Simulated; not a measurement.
Basis sets compared for (Cl2Al-mu-NCS)2 (Al₂C₂S₂N₂Cl₄). Total charge 0; singlet. Geometry PBE0-D4/def2-SVP. The program on 4 threads of Arm Neoverse V2 on a shared host; times are rough, and most runs start from earlier orbitals.

```xyz
12

Al   -0.117   -1.254    0.694
Cl    0.490   -1.401    2.693
Cl   -0.892   -2.931   -0.291
N    -1.204    0.328    0.389
C    -2.340    0.628    0.741
S    -3.774    1.008    1.184
Al    0.125    1.263   -0.677
Cl    0.904    2.919    0.340
Cl   -0.472    1.447   -2.675
N     1.204   -0.327   -0.389
C     2.328   -0.641   -0.767
S     3.746   -1.038   -1.243
```

Binding counts from free atoms (Al doublet, Cl doublet, N quartet, C triplet, S triplet) in the same basis, without a counterpoise term.

```csv
level,functions,energy (Eh),HOMO (eV),LUMO (eV),binding per atom (eV),wall time
PBE-D4/def2-SVP,200,-3305.5408,-7.39,-3.39,4.61,4.1 s
PBE0-D4/def2-SVP,200,-3305.7979,-8.68,-2.65,4.44,7 s
```

(1) Estimate the rows for PBE-D4/def2-TZVP, PBE0-D4/def2-TZVP.

Answers

(1) 
```
            level  functions  energy (Eh)  HOMO (eV)  LUMO (eV)  binding per atom (eV)  wall time
 PBE-D4/def2-TZVP        420   -3306.8340      -7.48      -3.53                   4.56       11 s
PBE0-D4/def2-TZVP        420   -3307.0799      -8.69      -2.72                   4.41       30 s
```
